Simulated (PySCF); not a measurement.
Excitations are Tamm–Dancoff values on a coarser integration grid. The basis has no diffuse functions, so Rydberg states are missing or too high.

Cartesian coordinates (Å):
```xyz
6

S      1.5710    -0.4435     0.5527
Ge    -0.5511     0.0237     0.0714
H      2.0517     0.0735    -0.5909
H     -0.9826    -0.6990    -1.2104
H     -0.7436     1.5359    -0.0954
H     -1.3454    -0.4906     1.2727
```
Charge 0, spin multiplicity 1.

Problem. What T1 excitation (TDA), S1 excitation (TDA), HOMO, dipole moment and S1 oscillator strength does PBE-D3(BJ)/def2-TZVP // r2SCAN-D4/def2-TZVP run with PySCF give?

Solution. 
```
Property                  Result
----------------------  --------
T1 excitation (TDA)      4.89 eV
S1 excitation (TDA)      5.38 eV
HOMO                    -6.08 eV
dipole moment             1.23 D
S1 oscillator strength     0.016
```
